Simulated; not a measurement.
Computed with an electronic-structure code on PBE0-D4/def2-TZVP structures; ΔE is electronic, products minus reactants. CCSD(T)/CBS adds triple-zeta CCSD(T) − MP2 to the extrapolated MP2 energy (def2 sets, frozen cores). This one scheme is used for every species. Functionals use def2-TZVPP. B3LYP here is the variant with VWN-RPA as its local correlation; programs differ in this. Elements past krypton have def2 core potentials. For Zr outer-core shells are correlated without core-valence functions, which leaves a few kJ/mol of doubt a bond. One conformer a species, not always the lowest. Close contacts that the SMILES don't draw, and that count in the energies: H···Zr 2.73 Å in `C[O][Zr]([OH])([Cl])[S]C`.

Consider the ligand exchange at a Zr–O bond: `CC[O][Zr]([OH])([Cl])[O]C` + CH₃SH → `C[O][Zr]([OH])([Cl])[S]C` + `CCO`.

`CC[O][Zr]([OH])([Cl])[O]C`:

```xyz
17

C    -1.810    0.519    2.236
C    -0.565   -0.329    2.094
O    -0.314   -0.650    0.759
Zr   -0.078   -0.894   -1.115
O    -1.576   -0.166   -2.065
Cl    0.122   -3.231   -1.567
O     1.529   -0.023   -1.656
C     2.683    0.683   -1.970
H    -1.992    0.753    3.288
H    -1.702    1.458    1.688
H    -2.682   -0.010    1.845
H    -0.674   -1.261    2.661
H     0.305    0.200    2.502
H    -2.251    0.321   -2.526
H     3.106    1.150   -1.074
H     3.434    0.011   -2.397
H     2.466    1.469   -2.701
```

CH₃SH:

```xyz
6

C     0.282   -0.305   -0.262
S    -1.070    0.865   -0.009
H     1.250    0.151   -0.055
H     0.249   -0.585   -1.315
H     0.152   -1.204    0.340
H    -0.862    1.078    1.300
```

`C[O][Zr]([OH])([Cl])[S]C`:

```xyz
14

C     0.057    1.785    1.594
O    -0.145    0.516    1.061
Zr   -0.519   -1.168    0.272
O    -2.157   -1.908    0.900
Cl    1.328   -2.604    0.704
S    -0.753   -0.820   -2.120
C     0.933   -0.129   -2.234
H     1.059    1.856    2.027
H    -0.044    2.545    0.813
H    -0.677    1.991    2.379
H    -2.944   -2.101    1.403
H     0.878    0.897   -2.595
H     1.470   -0.123   -1.278
H     1.514   -0.736   -2.927
```

`CCO`:

```xyz
9

C    -0.128   -0.260    0.866
C     0.433    0.294   -0.426
O    -0.210   -0.227   -1.572
H     0.424    0.126    1.726
H    -0.067   -1.351    0.875
H    -1.178    0.024    0.993
H     1.485    0.018   -0.531
H     0.387    1.392   -0.418
H    -1.145   -0.015   -1.514
```

CCSD(T)/CBS gives +11.3 kcal/mol.

Problem. Another level gave +13.9 kcal/mol. Which?
A. CAM-B3LYP/def2-TZVPP
B. PBE/def2-TZVPP
C. CCSD(T)/def2-TZVPP
D. B3LYP/def2-TZVPP

Solution. D. B3LYP 13.9, PBE 10.6, CAM-B3LYP 15.4, CCSD(T)/def2-TZVPP 11.7 kcal/mol.

Largest T1 diagnostic among the species: 0.016.

At CCSD(T), def2-SVP lies +5.4 kcal/mol from the extrapolated value and def2-TZVPP +0.4 kcal/mol. Leaving LDA and LC-ωPBE aside and taking each functional with its dispersion term where it has one, the values, not all of them listed here, spread over 4.8 kcal/mol, from revPBE-D4 to CAM-B3LYP-D4.

CCSD(T)/CBS has its own doubt, a few kJ/mol and more with outer-core shells, so smaller differences from it don't rank the levels.

Wall times of runs on species here (6 to 17 atoms): revPBE-D4/def2-TZVPP single point (4 runs), 0.3 to 2.9 s each on 2 to 4 threads, plus one NVIDIA H100 GPU for 2 of the runs; PBE-D4/def2-TZVPP single point (4 runs), 0.4 to 3.7 s each on 2 to 4 threads, plus one NVIDIA H100 GPU for 2 of the runs; CAM-B3LYP-D4/def2-TZVPP single point (4 runs), 0.45 to 3.2 s each on 2 to 4 threads, plus one NVIDIA H100 GPU for 2 of the runs; LC-wPBE/def2-TZVPP single point (3 runs), 0.4 to 3.8 s each on 2 to 4 threads, plus one NVIDIA H100 GPU for 2 of the runs; CCSD(T)/def2-TZVPP single point (4 runs), 1.4 to 30 s each on 2 to 4 threads, plus one NVIDIA H100 GPU for 2 of the runs; PBE0-D4/def2-TZVP vibrational analysis (3 runs), 7.5 s to 1.9 min each on 2 to 4 threads, plus one NVIDIA H100 GPU for one of the runs. They ran on AMD EPYC 7R13 or Intel Xeon 6975P-C (where recorded). Some hosts and some GPUs were shared with other jobs. The program was a development build.
